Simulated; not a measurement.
# Which isomer of FH6OSi2+ gives these data?

These gas-phase data were calculated for one isomer of FH6OSi2+ at BLYP-D3(BJ)/def2-SVP (harmonic, unscaled wavenumbers; equilibrium rotational constants with average atomic masses):

```
rotational constants            : 8.832, 2.186, 1.911 GHz
all wavenumbers above 1500 cm⁻¹ : 3592, 2315, 2276, 2274, 2267, 2230
```

Candidates:

(1) `F[SiH2][OH+][SiH3]`, a singlet
(2) `[OH2+][SiH2][SiH2]F`, a singlet

Task: Which candidate do the data belong to?

Result: Candidate (1). 5 modes lie between 2000 and 2380 cm⁻¹, one for each Si–H bond, while (2) has 4.

The same quantities for all candidates:

|  | rotational constants (GHz) | wavenumbers above 1500 cm⁻¹ | E above the lowest, BLYP-D3(BJ)/def2-SVP (kcal/mol) |
| --- | --- | --- | --- |
| (1) | 8.832, 2.186, 1.911 | 3592, 2315, 2276, 2274, 2267, 2230 | 0.0 |
| (2) | 5.96, 3.122, 2.163 | 3632, 3220, 2259, 2242, 2225, 2210 | 21.0 |

Each candidate is one conformer. Programs: an electronic-structure code.

Timing: 4 timed runs behind this (inputs of 10 atoms) needed 25 s to 1.7 min of wall time each, on one thread of Arm Neoverse V1. The hosts were shared, so the times are rough. The program was a development build.
